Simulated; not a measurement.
A set of 12 reactions (redistribution), with CCSD(T)/CBS values in kJ/mol:

```
                                                                                                                   reaction     ΔE
                                          `C[Si](C)(C)[CH2][Ga]([F])[F]` + `NBCl` → `[NH2][Ga]([F])[F]` + `C[Si](C)(C)CBCl`   93.6
                                                            `C=[CH][GeH]([OH])[SH]` + `BBO` → `C=[CH][GeH2][OH]` + `BB(O)S`   -7.6
                                  `F[SiH](Cl)[SiH2]Cl` + `O[SiH](Cl)[SiH2]Cl` → `O[SiH](F)[SiH2]Cl` + `Cl[SiH2][SiH](Cl)Cl`   -4.4
                                            `C=[CH][GeH]([OH])[SH]` + `N[CH2][GaH2]` → `[OH][GeH2][SH]` + `C=CN[CH2][GaH2]`  -11.6
                                         `C=[CH][GeH]([OH])[SH]` + `C[SiH](F)CF` → `[OH][GeH]([SH])[CH2]F` + `C=C[SiH](C)F`    1.8
                                            `O[Si](O)(F)[SiH2]Cl` + `CO[SiH](F)Cl` → `O[SiH](F)[SiH2]Cl` + `CO[Si](O)(F)Cl`   12.5
                                                    `[CH3][Ga]([F])[Br]` + `CN(C)[SiH]` → `C[N](C)[Ga]([F])[Br]` + `C[SiH]`   99.3
                                                    `NC[O][GaH2]` + `F[SiH2][SbH][SeH]` → `[GaH2][SbH][SeH]` + `NCO[SiH2]F`  -87.7
                                                `C[Si](Cl)(Cl)[GeH3]` + `B1CO[SiH2]1` → `C[SiH](Cl)[GeH3]` + `Cl[SiH]1BCO1`   -6.3
`C[Si](C)(C)[CH2][Ga]([F])[F]` + `C=C[N]([GeH3])[Si](C)(C)C` → `C[Si](C)(C)[N]([GeH3])[Si](C)(C)C` + `C=C[CH2][Ga]([F])[F]`  -52.5
                  `F[SiH](Cl)[SiH2]Cl` + `F[Si](F)(Cl)[NH][GeH2][Cl]` → `F[SiH](Cl)[NH][GeH2][Cl]` + `F[Si](F)(Cl)[SiH2]Cl`    0.3
                                                                    `NCS[SiH2]O` + `CB/C=C/Cl` → `O[SiH2]/C=C/Cl` + `CBSCN`  -14.3
```

Calculated with an electronic-structure code (gas phase, PBE0-D4/def2-TZVP geometries, no zero-point term in ΔE). CBS: MP2 limit from def2 TZ/QZ plus the TZ coupled-cluster correction, frozen cores. This one scheme is used for every species. Double bonds are as drawn, so ΔE can hold a change between cis and trans. Functionals use def2-TZVPP. B3LYP here is the variant with VWN-RPA as its local correlation; programs differ in this. def2 core potentials past Kr. For Br, Ga, Ge, Sb, Se outer-core shells are correlated without core-valence functions, which leaves a few kJ/mol of doubt a bond. Scalar relativity is left out up to krypton. One conformer a species, not always the lowest.

**Question.** Give the mean, mean absolute and largest difference (level minus CCSD(T)/CBS, kJ/mol) for: PBE-D4, r2SCAN-D4, B3LYP-D4, ωB97X-V, ωB97M-V, PBE, r2SCAN, PBE0, B3LYP, HF/def2-TZVPP, CCSD(T)/def2-TZVPP, HF/def2-QZVPP, MP2/def2-QZVPP, CCSD/CBS(def2). (An estimate is asked.)

**Answer.** The calculation gave: 
```csv
level,mean,mean absolute,largest
PBE-D4,0.8,6.9,-25.6
r2SCAN-D4,-0.7,5.1,-26.0
B3LYP-D4,0.8,2.7,-8.0
ωB97X-V,-0.4,1.7,-8.6
ωB97M-V,-0.4,1.9,-7.4
PBE,1.6,7.5,24.2
r2SCAN,-0.4,5.4,-25.5
PBE0,0.4,4.8,18.0
B3LYP,2.0,3.7,17.6
HF/def2-TZVPP,0.6,7.1,23.4
CCSD(T)/def2-TZVPP,-1.2,1.4,-3.9
HF/def2-QZVPP,0.5,7.4,23.9
MP2/def2-QZVPP,-0.4,1.8,-6.8
CCSD/CBS(def2),0.2,1.6,7.3
```

The largest T1 diagnostic in the set is 0.015, for `C=CN[CH2][GaH2]` (customary mark 0.02).

CCSD(T)/CBS is a level of theory with its own doubt, and the functionals carry their triple-zeta basis error, so these figures describe this set and don't rank the functionals.

Wall times of runs on species here (6 to 31 atoms): PBE-D4/def2-TZVPP single point (43 runs), 0.9 to 6 s each on 2 to 11 threads, plus one NVIDIA H100 GPU for 8 of the runs; B3LYP-D4/def2-TZVPP single point (43 runs), 1.7 to 11 s each on 2 to 11 threads, plus one NVIDIA H100 GPU for 8 of the runs; wB97X-V/def2-TZVPP single point (43 runs), 2.7 to 27 s each on 2 to 11 threads, plus one NVIDIA H100 GPU for 8 of the runs; MP2/def2-QZVPP single point (42 runs), 5.5 to 38 s each on 2 to 11 threads, plus one NVIDIA H100 GPU for 8 of the runs; CCSD(T)/def2-TZVPP single point (43 runs), 4.3 s to 7.2 min each on 2 to 11 threads, plus one NVIDIA H100 GPU for 8 of the runs; CCSD(T)/def2-QZVPP single point, 3.9 min on 2 threads. They ran on various AMD EPYC, Arm Neoverse and Intel Xeon processors (where recorded). Some hosts and some GPUs were shared, so the times are rough. The program was a development build.
